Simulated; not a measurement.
Gas-phase electronic energies from the program, PBE0-D4/def2-TZVP geometries. CBS: MP2 limit from def2 TZ/QZ plus the TZ coupled-cluster correction, frozen cores. Functionals use def2-TZVPP. B3LYP here is the variant with VWN-RPA as its local correlation; programs differ in this. No spin–orbit coupling; open shells (•) take unrestricted orbitals. For Ge outer-core shells are correlated without core-valence functions, which leaves a few kJ/mol of doubt a bond. Scalar relativity is left out up to krypton. One conformer a species, not always the lowest.

`[OH][GeH2][CH2][GeH2][OH]` → `[CH2][GeH2][OH]`• + `[OH][GeH2]`•  (homolysis of the C–Ge bond)

`[OH][GeH2][CH2][GeH2][OH]`:

Cartesian coordinates in Å:
```
O -1.771 -0.545 0.332
Ge -0.738 0.618 1.240
C 1.037 0.267 0.553
Ge 1.023 -0.172 -1.360
O 0.058 -1.641 -1.599
H -2.712 -0.440 0.487
H -1.225 2.045 0.914
H -0.904 0.335 2.747
H 1.479 -0.571 1.095
H 1.664 1.147 0.721
H 2.431 -0.513 -1.873
H 0.428 1.016 -2.149
H -0.769 -1.546 -1.107
```

`[CH2][GeH2][OH]`•:

Cartesian coordinates in Å:
```
C -0.284 -1.338 0.491
Ge 0.196 0.486 0.199
O -0.157 0.752 -1.529
H -0.201 -1.819 1.458
H -0.659 -1.945 -0.326
H 1.695 0.756 0.469
H -0.639 1.463 1.058
H 0.048 1.643 -1.819
```

`[OH][GeH2]`•:

Z-matrix (Å, degrees):
```
Ge
O 1 1.786
H 1 1.546 2 103.8
H 1 1.557 2 108.9 3 -119.2
H 2 0.960 1 112.6 3 165.6
```

```csv
level,ΔE (kcal/mol),difference from CCSD(T)/CBS
PBE-D4,84.4,-6.8
r2SCAN-D4,81.0,-10.2
PBE0-D4,85.3,-5.9
B3LYP-D4,82.6,-8.6
ωB97X-V,88.7,-2.5
ωB97M-V,87.5,-3.7
B2PLYP,83.6,-7.6
PBE,81.4,-9.8
r2SCAN,80.2,-11.0
PBE0,82.7,-8.5
B3LYP,77.8,-13.4
HF/def2-TZVPP,59.3,-31.9
MP2/def2-TZVPP,93.4,2.2
SCS-MP2/def2-TZVPP,90.8,-0.4
CCSD/def2-TZVPP,86.2,-5.0
CCSD(T)/def2-TZVPP,88.9,-2.3
HF/def2-QZVPP,58.7,-32.5
MP2/def2-QZVPP,94.5,3.3
SCS-MP2/def2-QZVPP,92.0,0.8
HF/CBS(def2),58.6,-32.6
MP2/CBS(def2),95.6,4.4
CCSD/CBS(def2),88.5,-2.7
CCSD(T)/CBS,91.2,0
```

Largest T1 diagnostic among the species: 0.015.

The D4 term adds +4.8 kcal/mol with B3LYP and +2.6 kcal/mol with PBE0; it sums over pairs of atoms, weighted by their polarisabilities, and B3LYP, whose exchange is more repulsive, gets the larger term. From PBE to PBE0 (25 % exact exchange), in def2-TZVPP and without D4, ΔE moves by +1.3 kcal/mol.

CCSD(T)/CBS has its own doubt, a few kJ/mol and more with outer-core shells, so smaller differences from it don't rank the levels.

Wall-clock times of runs on species here (5 to 13 atoms): PBE-D4/def2-TZVPP single point (3 runs), 1.4 to 11 s each on 2 to 4 threads, plus one NVIDIA H100 GPU for one of the runs; r2SCAN-D4/def2-TZVPP single point (3 runs), 2.6 to 12 s each on 2 to 4 threads, plus one NVIDIA H100 GPU for one of the runs; MP2/def2-QZVPP single point (3 runs), 7 to 16 s each on 2 to 4 threads, plus one NVIDIA H100 GPU for one of the runs; PBE0-D4/def2-TZVP relaxation (3 runs), 10 s to 1.9 min each on 2 to 4 threads, plus one NVIDIA H100 GPU for one of the runs. They ran on AMD EPYC 7R13 or Arm Neoverse V1 (where recorded). Some hosts and some GPUs were shared with other jobs. The program was a development build.
